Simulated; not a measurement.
## Molecular dynamics of CH₄ClNSi

The input (input.yaml):

```yaml
crystal:
  periodic: [false, false, false]
  atoms:
    - { symbol: C, position_ang: [-0.316744, 1.695057, -0.363404] }
    - { symbol: "N", position_ang: [-0.037708, 0.695276, 0.43476] }
    - { symbol: Si, position_ang: [0.35666, -0.99636, 0.225366] }
    - { symbol: Cl, position_ang: [-1.237501, -2.010164, -0.629445] }
    - { symbol: H, position_ang: [-0.322105, 1.546671, -1.454825] }
    - { symbol: H, position_ang: [-0.480961, 1.726018, 0.87867] }
    - { symbol: H, position_ang: [1.505216, -1.129841, -0.688409] }
    - { symbol: H, position_ang: [0.625242, -1.583856, 1.541586] }
basis:
  gaussian: { orbitals: def2-SVP }
hamiltonian:
  xc: hf
md:
  timestep: 0.5
  n_steps: 200
  ensemble: nve
  temperature: 100.0
  initial_velocities: maxwell_boltzmann
  seed: 5080
```

Run as:

```bash
$ dft run input.yaml --threads 1 --pin off --max-ram 2048MiB --backend cpu --events-out ev --progress --plain --runs-dir out
```

It starts at the highest image of a converged band. Of that band: Neighbouring images differ by up to 2.2 eV, so the band resolves the path poorly. A vibrational analysis at the climbing image gives 2 clearly imaginary modes (2532i, 126i cm⁻¹): a point of higher order, so a lower path passes nearby.

Output, in part (one step line in 3, the closing report, with atoms numbered from 0):

```
md step     0: t =     0.00 fs  T =   100.0 K  F+E_penalty+E_count = -22929.99011793 eV  E_kin = 0.077556 eV  conserved = -22929.91256193 eV  (39 SCF iters)
md step     3: t =     1.50 fs  T =    89.9 K  F+E_penalty+E_count = -22929.98199457 eV  E_kin = 0.069727 eV  conserved = -22929.91226711 eV  (35 SCF iters)
md step     6: t =     3.00 fs  T =   107.9 K  F+E_penalty+E_count = -22929.99545714 eV  E_kin = 0.083704 eV  conserved = -22929.91175286 eV  (34 SCF iters)
md step     9: t =     4.50 fs  T =   251.8 K  F+E_penalty+E_count = -22930.10615782 eV  E_kin = 0.195257 eV  conserved = -22929.91090036 eV  (39 SCF iters)
md step    12: t =     6.00 fs  T =   698.5 K  F+E_penalty+E_count = -22930.45135028 eV  E_kin = 0.541725 eV  conserved = -22929.90962486 eV  (38 SCF iters)
md step    15: t =     7.50 fs  T =  1660.4 K  F+E_penalty+E_count = -22931.20014691 eV  E_kin = 1.287703 eV  conserved = -22929.91244418 eV  (35 SCF iters)
md step    18: t =     9.00 fs  T =  2821.9 K  F+E_penalty+E_count = -22932.10705470 eV  E_kin = 2.188584 eV  conserved = -22929.91847084 eV  (34 SCF iters)
md step    21: t =    10.50 fs  T =  3224.1 K  F+E_penalty+E_count = -22932.42400250 eV  E_kin = 2.500504 eV  conserved = -22929.92349863 eV  (39 SCF iters)
md step    24: t =    12.00 fs  T =  2378.9 K  F+E_penalty+E_count = -22931.76101839 eV  E_kin = 1.844941 eV  conserved = -22929.91607725 eV  (36 SCF iters)
md step    27: t =    13.50 fs  T =  1331.2 K  F+E_penalty+E_count = -22930.94396129 eV  E_kin = 1.032434 eV  conserved = -22929.91152768 eV  (36 SCF iters)
md step    30: t =    15.00 fs  T =   884.2 K  F+E_penalty+E_count = -22930.59669253 eV  E_kin = 0.685719 eV  conserved = -22929.91097378 eV  (38 SCF iters)
md step    33: t =    16.50 fs  T =  1104.8 K  F+E_penalty+E_count = -22930.77397345 eV  E_kin = 0.856832 eV  conserved = -22929.91714193 eV  (38 SCF iters)
md step    36: t =    18.00 fs  T =  1026.3 K  F+E_penalty+E_count = -22930.71456267 eV  E_kin = 0.795977 eV  conserved = -22929.91858527 eV  (35 SCF iters)
md step    39: t =    19.50 fs  T =  1594.9 K  F+E_penalty+E_count = -22931.15258018 eV  E_kin = 1.236953 eV  conserved = -22929.91562678 eV  (35 SCF iters)
md step    42: t =    21.00 fs  T =  2593.1 K  F+E_penalty+E_count = -22931.93928517 eV  E_kin = 2.011118 eV  conserved = -22929.92816702 eV  (37 SCF iters)
md step    45: t =    22.50 fs  T =  1853.3 K  F+E_penalty+E_count = -22931.35067948 eV  E_kin = 1.437349 eV  conserved = -22929.91332998 eV  (37 SCF iters)
md step    48: t =    24.00 fs  T =  1346.7 K  F+E_penalty+E_count = -22930.95529268 eV  E_kin = 1.044449 eV  conserved = -22929.91084393 eV  (38 SCF iters)
md step    51: t =    25.50 fs  T =  1635.0 K  F+E_penalty+E_count = -22931.18060138 eV  E_kin = 1.268067 eV  conserved = -22929.91253416 eV  (38 SCF iters)
md step    54: t =    27.00 fs  T =  2368.5 K  F+E_penalty+E_count = -22931.76087868 eV  E_kin = 1.836884 eV  conserved = -22929.92399462 eV  (37 SCF iters)
md step    57: t =    28.50 fs  T =  1592.4 K  F+E_penalty+E_count = -22931.16775273 eV  E_kin = 1.234983 eV  conserved = -22929.93276994 eV  (37 SCF iters)
md step    60: t =    30.00 fs  T =  1046.5 K  F+E_penalty+E_count = -22930.72767027 eV  E_kin = 0.811627 eV  conserved = -22929.91604301 eV  (37 SCF iters)
md step    63: t =    31.50 fs  T =  2052.6 K  F+E_penalty+E_count = -22931.51951417 eV  E_kin = 1.591951 eV  conserved = -22929.92756328 eV  (38 SCF iters)
md step    66: t =    33.00 fs  T =  1343.7 K  F+E_penalty+E_count = -22930.95396498 eV  E_kin = 1.042104 eV  conserved = -22929.91186087 eV  (40 SCF iters)
md step    69: t =    34.50 fs  T =  1158.2 K  F+E_penalty+E_count = -22930.80818270 eV  E_kin = 0.898273 eV  conserved = -22929.90990983 eV  (38 SCF iters)
md step    72: t =    36.00 fs  T =  1919.1 K  F+E_penalty+E_count = -22931.40232932 eV  E_kin = 1.488391 eV  conserved = -22929.91393785 eV  (37 SCF iters)
md step    75: t =    37.50 fs  T =  2840.6 K  F+E_penalty+E_count = -22932.13214253 eV  E_kin = 2.203033 eV  conserved = -22929.92910997 eV  (37 SCF iters)
md step    78: t =    39.00 fs  T =  1883.7 K  F+E_penalty+E_count = -22931.37511176 eV  E_kin = 1.460915 eV  conserved = -22929.91419645 eV  (35 SCF iters)
md step    81: t =    40.50 fs  T =  1531.6 K  F+E_penalty+E_count = -22931.11129334 eV  E_kin = 1.187822 eV  conserved = -22929.92347133 eV  (37 SCF iters)
md step    84: t =    42.00 fs  T =  1432.9 K  F+E_penalty+E_count = -22931.02932566 eV  E_kin = 1.111300 eV  conserved = -22929.91802576 eV  (37 SCF iters)
md step    87: t =    43.50 fs  T =   800.2 K  F+E_penalty+E_count = -22930.53171909 eV  E_kin = 0.620611 eV  conserved = -22929.91110773 eV  (38 SCF iters)
md step    90: t =    45.00 fs  T =   846.8 K  F+E_penalty+E_count = -22930.56643973 eV  E_kin = 0.656714 eV  conserved = -22929.90972536 eV  (38 SCF iters)
md step    93: t =    46.50 fs  T =  1792.0 K  F+E_penalty+E_count = -22931.30480881 eV  E_kin = 1.389820 eV  conserved = -22929.91498920 eV  (37 SCF iters)
md step    96: t =    48.00 fs  T =  2661.2 K  F+E_penalty+E_count = -22931.98923967 eV  E_kin = 2.063952 eV  conserved = -22929.92528804 eV  (35 SCF iters)
md step    99: t =    49.50 fs  T =  2524.3 K  F+E_penalty+E_count = -22931.86994156 eV  E_kin = 1.957741 eV  conserved = -22929.91220011 eV  (35 SCF iters)
md step   102: t =    51.00 fs  T =  2302.2 K  F+E_penalty+E_count = -22931.70707194 eV  E_kin = 1.785515 eV  conserved = -22929.92155708 eV  (36 SCF iters)
md step   105: t =    52.50 fs  T =  1362.9 K  F+E_penalty+E_count = -22930.96883684 eV  E_kin = 1.056991 eV  conserved = -22929.91184582 eV  (37 SCF iters)
md step   108: t =    54.00 fs  T =   880.9 K  F+E_penalty+E_count = -22930.59369003 eV  E_kin = 0.683192 eV  conserved = -22929.91049809 eV  (39 SCF iters)
md step   111: t =    55.50 fs  T =  1160.2 K  F+E_penalty+E_count = -22930.81439809 eV  E_kin = 0.899802 eV  conserved = -22929.91459654 eV  (38 SCF iters)
md step   114: t =    57.00 fs  T =  1436.5 K  F+E_penalty+E_count = -22931.03606160 eV  E_kin = 1.114089 eV  conserved = -22929.92197265 eV  (38 SCF iters)
md step   117: t =    58.50 fs  T =  1479.6 K  F+E_penalty+E_count = -22931.05301467 eV  E_kin = 1.147481 eV  conserved = -22929.90553395 eV  (37 SCF iters)
md step   120: t =    60.00 fs  T =  2389.5 K  F+E_penalty+E_count = -22931.78136274 eV  E_kin = 1.853199 eV  conserved = -22929.92816362 eV  (37 SCF iters)
md step   123: t =    61.50 fs  T =  1902.2 K  F+E_penalty+E_count = -22931.39040140 eV  E_kin = 1.475249 eV  conserved = -22929.91515256 eV  (38 SCF iters)
md step   126: t =    63.00 fs  T =  1304.4 K  F+E_penalty+E_count = -22930.92237884 eV  E_kin = 1.011663 eV  conserved = -22929.91071550 eV  (38 SCF iters)
md step   129: t =    64.50 fs  T =  1474.6 K  F+E_penalty+E_count = -22931.05487246 eV  E_kin = 1.143624 eV  conserved = -22929.91124883 eV  (38 SCF iters)
md step   132: t =    66.00 fs  T =  2252.8 K  F+E_penalty+E_count = -22931.66942116 eV  E_kin = 1.747156 eV  conserved = -22929.92226506 eV  (37 SCF iters)
md step   135: t =    67.50 fs  T =  1840.1 K  F+E_penalty+E_count = -22931.35619916 eV  E_kin = 1.427100 eV  conserved = -22929.92909928 eV  (35 SCF iters)
md step   138: t =    69.00 fs  T =  1331.5 K  F+E_penalty+E_count = -22930.94770922 eV  E_kin = 1.032630 eV  conserved = -22929.91507910 eV  (36 SCF iters)
md step   141: t =    70.50 fs  T =  1855.7 K  F+E_penalty+E_count = -22931.36503595 eV  E_kin = 1.439232 eV  conserved = -22929.92580445 eV  (37 SCF iters)
md step   144: t =    72.00 fs  T =  1031.9 K  F+E_penalty+E_count = -22930.71026170 eV  E_kin = 0.800306 eV  conserved = -22929.90995563 eV  (37 SCF iters)
md step   147: t =    73.50 fs  T =  1015.4 K  F+E_penalty+E_count = -22930.69661686 eV  E_kin = 0.787497 eV  conserved = -22929.90911983 eV  (37 SCF iters)
md step   150: t =    75.00 fs  T =  2081.9 K  F+E_penalty+E_count = -22931.52947739 eV  E_kin = 1.614661 eV  conserved = -22929.91481617 eV  (37 SCF iters)
md step   153: t =    76.50 fs  T =  3144.1 K  F+E_penalty+E_count = -22932.37110859 eV  E_kin = 2.438408 eV  conserved = -22929.93270085 eV  (34 SCF iters)
md step   156: t =    78.00 fs  T =  2035.7 K  F+E_penalty+E_count = -22931.48724771 eV  E_kin = 1.578840 eV  conserved = -22929.90840819 eV  (36 SCF iters)
md step   159: t =    79.50 fs  T =  2010.6 K  F+E_penalty+E_count = -22931.49003414 eV  E_kin = 1.559376 eV  conserved = -22929.93065816 eV  (41 SCF iters)
md step   162: t =    81.00 fs  T =  1662.3 K  F+E_penalty+E_count = -22931.20589702 eV  E_kin = 1.289230 eV  conserved = -22929.91666674 eV  (37 SCF iters)
md step   165: t =    82.50 fs  T =   973.5 K  F+E_penalty+E_count = -22930.66586150 eV  E_kin = 0.755012 eV  conserved = -22929.91084973 eV  (41 SCF iters)
md step   168: t =    84.00 fs  T =  1031.7 K  F+E_penalty+E_count = -22930.71409343 eV  E_kin = 0.800179 eV  conserved = -22929.91391425 eV  (41 SCF iters)
md step   171: t =    85.50 fs  T =  1576.3 K  F+E_penalty+E_count = -22931.13866973 eV  E_kin = 1.222493 eV  conserved = -22929.91617658 eV  (41 SCF iters)
md step   174: t =    87.00 fs  T =  1873.2 K  F+E_penalty+E_count = -22931.37974136 eV  E_kin = 1.452801 eV  conserved = -22929.92694039 eV  (41 SCF iters)
md step   177: t =    88.50 fs  T =  1751.6 K  F+E_penalty+E_count = -22931.27401759 eV  E_kin = 1.358502 eV  conserved = -22929.91551525 eV  (42 SCF iters)
md step   180: t =    90.00 fs  T =  1951.2 K  F+E_penalty+E_count = -22931.43467669 eV  E_kin = 1.513235 eV  conserved = -22929.92144135 eV  (40 SCF iters)
md step   183: t =    91.50 fs  T =  1369.6 K  F+E_penalty+E_count = -22930.97310112 eV  E_kin = 1.062183 eV  conserved = -22929.91091813 eV  (38 SCF iters)
md step   186: t =    93.00 fs  T =  1450.4 K  F+E_penalty+E_count = -22931.03599274 eV  E_kin = 1.124860 eV  conserved = -22929.91113306 eV  (37 SCF iters)
md step   189: t =    94.50 fs  T =  2234.0 K  F+E_penalty+E_count = -22931.65022677 eV  E_kin = 1.732586 eV  conserved = -22929.91764057 eV  (36 SCF iters)
md step   192: t =    96.00 fs  T =  2497.8 K  F+E_penalty+E_count = -22931.86969909 eV  E_kin = 1.937180 eV  conserved = -22929.93251942 eV  (37 SCF iters)
md step   195: t =    97.50 fs  T =  1132.9 K  F+E_penalty+E_count = -22930.78005618 eV  E_kin = 0.878639 eV  conserved = -22929.90141735 eV  (37 SCF iters)
md step   198: t =    99.00 fs  T =  1242.0 K  F+E_penalty+E_count = -22930.88737452 eV  E_kin = 0.963210 eV  conserved = -22929.92416420 eV  (37 SCF iters)
md step   200: t =   100.00 fs  T =  1201.4 K  F+E_penalty+E_count = -22930.84750155 eV  E_kin = 0.931781 eV  conserved = -22929.91572073 eV  (39 SCF iters)
Total energy: -22930.84750155 eV, -842.6931025953 hartree
Atom 0 at    -0.184447     1.854940    -0.356174 Å, force     1.113844    -4.663822    -0.501687 eV/Å
Atom 1 at    -0.188256     0.659331     0.329611 Å, force    -3.358786     3.877498     6.354695 eV/Å
Atom 2 at     0.383473    -1.013854     0.206895 Å, force    -0.515005     0.385607    -0.561555 eV/Å
Atom 3 at    -1.256251    -2.005581    -0.594830 Å, force     0.240101    -0.312058     0.238341 eV/Å
Atom 4 at     0.244681     1.161206    -1.062288 Å, force     1.337401     2.826369    -4.178431 eV/Å
Atom 5 at    -0.714932     0.957183     1.231420 Å, force     1.547148    -2.370223    -1.399050 eV/Å
Atom 6 at     1.485745    -1.146955    -0.780949 Å, force    -0.205187     0.205448     0.332382 eV/Å
Atom 7 at     0.739837    -1.491837     1.561079 Å, force    -0.159516     0.051182    -0.284695 eV/Å
Dipole moment:     0.356961    -0.428542     0.345647 e Å
```

All steps were run. The conserved energy stayed within 3.7 meV per atom of its start (net change -0.39 meV per atom), so there is no drift, though single steps change it by up to 33 meV in the whole system, a sign of fast motions only just resolved. The system heated up, since it started high on the potential surface and ran downhill. A run of 0.1 ps of so small a system gives no equilibrium averages. The orbitals stay closed-shell, which can raise the energy where a bond breaks towards radicals; this wasn't checked here.

The step under study would form N2–H6 and break C1–H6. These pairs go: N2–H6 1.21 → 1.09 Å, C1–H6 1.25 → 1.90 Å. In the last frame they stand as after the step (other bonds may differ from the relaxed reactants and products). It ends as one piece, CH4ClNSi. Pairs count as bonded within 1.25 times the sum of covalent radii (0.12 Å more for H–H).

Last frame:

```xyz
8
Properties=species:S:1:pos:R:3
C -0.184 1.855 -0.356
N -0.188 0.659 0.330
Si 0.384 -1.014 0.207
Cl -1.256 -2.006 -0.595
H 0.245 1.161 -1.062
H -0.715 0.957 1.231
H 1.486 -1.147 -0.781
H 0.740 -1.492 1.561
```

The run took 4.2 min on 1 CPU thread of a shared host.
